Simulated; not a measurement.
The mean radii <r> (bohr) of the occupied orbitals of an atom or ion are listed with their occupations. All-electron calculation, Dirac Kohn-Sham, PBEsol, spin-unpolarised, spherical densities, finite nucleus; Fermi nuclear charge, rms radius of each element as measured or else 0.836 A^(1/3) + 0.57 fm. Program: a radial shooting solver on a logarithmic mesh with Libxc functionals.

| orbital | occ. | <r> |
|---|---|---|
| 1s1/2 | 2 | 0.01035 |
| 2s1/2 | 2 | 0.04246 |
| 2p1/2 | 2 | 0.03320 |
| 2p3/2 | 4 | 0.04605 |
| 3s1/2 | 2 | 0.1121 |
| 3p1/2 | 2 | 0.1039 |
| 3p3/2 | 4 | 0.1268 |
| 3d3/2 | 4 | 0.1082 |
| 3d5/2 | 6 | 0.1145 |
| 4s1/2 | 2 | 0.2408 |
| 4p1/2 | 2 | 0.2364 |
| 4p3/2 | 4 | 0.2787 |
| 4d3/2 | 4 | 0.2704 |
| 4d5/2 | 6 | 0.2818 |
| 4f5/2 | 6 | 0.2615 |
| 4f7/2 | 8 | 0.2669 |
| 5s1/2 | 2 | 0.4793 |
| 5p1/2 | 2 | 0.4883 |
| 5p3/2 | 4 | 0.5731 |
| 5d3/2 | 4 | 0.6109 |
| 5d5/2 | 6 | 0.6373 |
| 6s1/2 | 2 | 1.003 |
| 6p1/2 | 2 | 1.081 |
| 5f5/2 | 6 | 0.7680 |
| 5f7/2 | 8 | 0.7877 |
| 6p3/2 | 4 | 1.329 |
| 7s1/2 | 2 | 2.689 |
| 6d3/2 | 2.8 | 1.885 |
| 6d5/2 | 4.2 | 2.068 |

Name the element and its charge. Open shells, if any, are shared by 2j + 1.

Answer. Z = 109, meitnerium, charge 0: Mt in [Rn] 5f14 6d7 7s2. The 1s radius gives Z: for a bare nucleus <r> = (2 gamma + 1)/(2Z) with gamma = sqrt(1 - (Z/c)^2), 0.01015 bohr for Z = 109, and screening makes it slightly larger (0.01035 here). The occupations add up to 109, and the charge is Z minus that.

Run time: the calculation behind this took 0.28 s of wall time on one thread of Arm Neoverse N1. The host was shared with other jobs.
